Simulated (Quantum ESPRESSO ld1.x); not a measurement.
All-electron atom: the uranium ion U3+ in [Xe] 4f14 5d10 5f3.25 6s1.75 6p6 (fractional occupations, a model configuration). Method: scalar-relativistic Kohn-Sham, revPBE, spin-unpolarised, spherical densities, point nucleus; computed with ld1.x of Quantum ESPRESSO 7.5.

Normalised radial functions P(r) = r R(r), r in bohr:

```
   r/bohr * 5s (the largest magnitude, 1.5, reaches the edge; | marks zero)
0.0005455                             | *
0.0008746                             | *
 0.001391                             |  *
  0.00223                             |   *
 0.003547                             |    *
 0.005686                             |    *
 0.009043                             |   *
   0.0145                             |*
  0.02324                        *    |
  0.03696                     *       |
  0.05926                           * |
  0.09425                             |         *
   0.1511                             |   *
   0.2403              *              |
   0.3853                             | *
   0.6177                             |                          *
   0.9824                             |            *
    1.575                             |*
    2.505                             *
    4.016                             *
    6.387                             *
    10.24                             *
```

5s: eigenvalue -332.66 eV, 4 radial nodes at r = 0.0154, 0.0634, 0.164, 0.373 bohr, <r> = 0.667 bohr, 90 % of the charge inside 0.941 bohr.

Time and hardware: the calculation behind this took 0.85 s of wall time on one thread of Intel Xeon at 2.6 GHz. The host was shared with other jobs.
